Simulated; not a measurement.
Q: The americium ion Am6+ is in [Rn] 5f3. Calculated with a radial shooting solver on a logarithmic mesh with Libxc functionals: scalar-relativistic Kohn-Sham, BLYP, spin-polarised, spherical densities, finite nucleus; Fermi nuclear charge, rms radius of each element as measured or else 0.836 A^(1/3) + 0.57 fm. Open shells are filled with parallel spins first. One electron is removed from 6s, 5d, 5f, 6p in turn, with full relaxation. Which removal costs least, and what does each cost?

A: 5f 88.337 eV; 6p 97.135 eV; 6s 130.55 eV; 5d 202.00 eV. The 5f electron leaves first.

Cost: 5 timed runs behind this took 0.45 to 0.46 s of wall time each (median 0.45 s), on one thread (processor not recorded).
